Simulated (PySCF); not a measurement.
# Finite-field polarisability of Zn²⁺ (zinc, charge +2)

[Ar] 3d10, closed-shell 1S. Calculation: PySCF 2.14, in aug-cc-pVTZ-PP with ECP10MDF; a scalar-relativistic core potential. Frozen: 3s2 3p6. Energy changes in a uniform field (μhartree):

```tsv
axis	F (au)	HF	MP2	CCSD	CCSD(T)
x	0.0097	-100.810	-117.947	-111.585	-114.255
x	0.0194	-403.358	-471.989	-446.523	-457.221
```

Q: Derive α along x at CCSD(T) from the two fields.

A: With ΔE = −αF²/2 − γF⁴/24, α = −(16 ΔE(F) − ΔE(2F))/(6F²) = 2.428 bohr³.

Q: And the mean polarisability at each level?

A: HF 2.143, MP2 2.507, CCSD 2.372, CCSD(T) 2.428 bohr³.
